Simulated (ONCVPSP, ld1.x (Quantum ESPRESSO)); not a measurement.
Pseudopotentials across the periodic table

Generated with ld1.x 7.5 (TM, RRKJ, ultrasoft, PAW), atompaw 4.2 or ONCVPSP 4.0.1. The cutoff is in Ry: for ld1.x and atompaw files where the sum of valence levels is converged to 10 mRy in a Bessel basis, for ONCV files where the hardest occupied wave has 1 mHa per electron of residual kinetic energy. The error is the largest all-electron minus pseudo excitation energy over each file’s own test configurations (ionisations up to +4, promotions, holes and added fractions of an electron), all of which were solved. The labels leave out finer settings (local radius, basis sizes, second energies), which also bear on the numbers. Spin-polarised tests are not counted. The rows are a selection from randomly drawn settings: files with unsolved tests, undetermined cutoffs or missed reference levels are left out.

A true bound ghost makes a file unfit for plane-wave use even where its test errors are small: the radial tests pick states by their node count and pass the ghost by.

```csv
element,potential,cutoff (Ry),largest error (meV),bound ghosts
Mg,"ONCV, LDA (Perdew-Zunger), non-relativistic, rc 1.10/1.55 (sp), local smoothed, core correction yes, reference 2s2 2p6 3s1.5 3p0.5, qcut 8.2/11.3, projectors 2/2",88,-1.7,none
Mn,"ONCV, LDA (Perdew-Wang 92), fully relativistic, rc 1.35/0.95/1.75 (spd), local smoothed, core correction yes, reference 3s2 3p6 3d5.5 4s1.5, qcut 9.9/9/8.2, projectors 2/2/1",62,+22,none
Nb,"ONCV, LDA (Perdew-Zunger), scalar-relativistic, rc 1.75/1.75/1.70 (spd), local smoothed, core correction no, reference 4s2 4p6 4d3.5, qcut 7.8/8.5/5.9, projectors 2/2/2",40,+3.2,none
Au,"ONCV, PBEsol, scalar-relativistic, rc 1.25/1.45/2.00/2.10 (spdf), local smoothed, core correction yes, reference 5s2 5p6 5d9, qcut 7.5/8.5/6.7/5.5, projectors 2/2/2/2",79,-244,none
Np,"ONCV, PBEsol, scalar-relativistic, rc 3.40/2.55/2.60/1.25 (spdf), local smoothed, core correction yes, reference 5f4 6p6 6d1 7s1, qcut 1.7/6.4/3.8/8.8, projectors 2/1/3/2",227,-28,"s, p, d"
```

Q: Fill in the row for Se: PAW, PBE, scalar-relativistic, rc 0.80/1.25/1.10 (spd), local smoothed, core correction yes, reference 3s2 3p6 3d10 4s2 4p4.

A: cutoff 140 Ry, largest error -69 meV, bound ghosts: none.

Q: Fill in the row for Pr: RRKJ, LDA (PZ), fully relativistic, rc 3.90/3.95/2.35 (spd), local s, core correction yes, reference 5d1 6s2 6p0.

A: cutoff 10 Ry, largest error -118 meV, bound ghosts: none.

Q: Fill in the row for Pt: TM, PBEsol, scalar-relativistic, rc 1.75/2.40/1.80 (spd), local smoothed, core correction no, reference 5d9 6s0 6p1.

A: cutoff 40 Ry, largest error -48 meV, bound ghosts: s, p.

Run times: 8 timed runs behind this needed 3.1 to 7.8 s of wall time each (median 5 s), on one thread (processor not recorded).
